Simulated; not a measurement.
Results of a calculation; reference values are marked as such.
The berkelium ion Bk4+, configuration [Rn] 5f7.

Code: a radial shooting solver on a logarithmic mesh with Libxc functionals. Model: scalar-relativistic Kohn-Sham, exchange-only PBE, spin-unpolarised, spherical densities, finite nucleus; Fermi nuclear charge, rms radius 5.82 fm (estimated from 0.836 A^(1/3) + 0.57 fm).

Energy parts (Ry):
total: -64078.1563
kinetic: 77075.5477
electron-nucleus: -163486.2884
Hartree: 23356.8411
exchange: -1024.2567

Orbitals (lengths in bohr, moments of r in powers of bohr; <r^-3> diverges for s and p1/2; r(90%) holds 90 % of the orbital's charge):
orbital  occ.  eigenvalue (Ry)   <1/r>  r(90%)  <r^-3>
1s          2        -9709.547   135.3  0.0235       -
2s          2        -1856.070   31.93  0.0828       -
2p          6        -1513.100   25.86  0.0819   59690
3s          2        -479.0189   11.71   0.201       -
3p          6        -384.9634   10.02   0.212   14780
3d         10        -309.7275   9.236   0.200    1561
4s          2        -128.1795   5.128   0.420       -
4p          6        -97.51029   4.448   0.460    3999
4d         10        -68.88235   4.016   0.487   389.0
4f         14        -39.38499   3.678   0.495   88.91
5s          2        -31.62576   2.357   0.846       -
5p          6        -21.87913   2.017   0.963    1008
5d         10        -12.21827   1.693    1.14   82.07
5f          7         -3.38999   1.178    1.75   10.11
6s          2         -7.04924   1.023    1.83       -
6p          6         -4.63402  0.8173    2.26   173.8

The highest occupied level is 5f at -46.123 eV. The electron density at the nucleus is 1.055e+07 e/bohr^3 (large components only).

Timing: the calculation behind this needed 0.22 s (wall time) on one thread (processor not recorded).
